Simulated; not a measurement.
Results of a calculation; reference values are marked as such.
Species: Lu4+. Configuration: [Kr] 4d10 4f13 5s1 5p6 5d1 (not the ground configuration).

Code: a radial shooting solver on a logarithmic mesh with Libxc functionals. Model: Dirac Kohn-Sham, LDA (Slater exchange, Perdew-Wang correlation), spin-unpolarised, spherical densities, point nucleus; open shells fill j = l - 1/2 first.

Energy parts (Ry):
| part | energy |
|---|---|
| total | -29133.1028 |
| kinetic | 32473.9668 |
| electron-nucleus | -72215.6913 |
| Hartree | 11191.2840 |
| exchange-correlation | -582.6624 |

Orbitals (lengths in bohr, moments of r in powers of bohr):
orbital  occ.  eigenvalue (Ry)      <r^2>       <r^4>
1s1/2       2        -4642.429  0.0005126   7.085e-07
2s1/2       2        -793.1265   0.007869   0.0001078
2p1/2       2        -757.3921   0.005645  0.00006541
2p3/2       4        -675.3421   0.006854  0.00009212
3s1/2       2        -182.7763    0.05168    0.004038
3p1/2       2        -166.9450    0.04759    0.003590
3p3/2       4        -149.4508    0.05431    0.004630
3d3/2       4        -122.5007    0.04240    0.003193
3d5/2       6        -118.6785    0.04425    0.003452
4s1/2       2        -39.50387     0.2580     0.09691
4p1/2       2        -33.05829     0.2676      0.1072
4p3/2       4        -29.05062     0.3046      0.1389
4d3/2       4        -18.43128     0.3376      0.1852
4d5/2       6        -17.69702     0.3519      0.2013
5s1/2       1         -8.01914      1.446       3.049
5p1/2       2         -6.13395      1.752       4.601
5p3/2       4         -5.54324      2.013       6.064
4f5/2       6         -4.62195     0.5704      0.7846
4f7/2       7         -4.50225     0.5890      0.8405
5d3/2       1         -3.03242      3.523       19.69
5d5/2       0         -2.96935      3.662       21.21

The highest occupied level is 5d3/2 at -41.258 eV. The density falls to 0.001 e/bohr^3 at r = 3.11 bohr. Summed over all electrons, <r^2> = 30.71 bohr^2, which gives a Langevin (diamagnetic) susceptibility term of -24.3 x 10^-6 cm^3/mol.

The calculation behind this took 0.24 s (wall time) on one thread of Arm Neoverse N1. The host was shared, so the time is rough.
